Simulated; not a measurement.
Question: The californium ion Cf13+ is in [Hg] 5f(5/2: 3, 7/2: 0) 6p(1/2: 2, 3/2: 0). Calculated with a radial shooting solver on a logarithmic mesh with Libxc functionals: Dirac Kohn-Sham, relativistic LDA (MacDonald-Vosko exchange, VWN5 correlation), spin-unpolarised, spherical densities, finite nucleus; Fermi nuclear charge, rms radius of each element as measured or else 0.836 A^(1/3) + 0.57 fm. Sub-shells are occupied by j as written (lower j first in brackets). One electron is removed from 6p1/2, 6s1/2, 5f5/2, 5d5/2 in turn, with full relaxation. Which removal costs least, and what does each cost?

Answer: 5f5/2 232.75 eV; 6p1/2 239.75 eV; 6s1/2 267.53 eV; 5d5/2 360.94 eV. The 5f5/2 electron leaves first.

Time and hardware: 5 timed runs behind this took 0.42 to 0.53 s of wall time each (median 0.51 s), on one thread (processor not recorded).
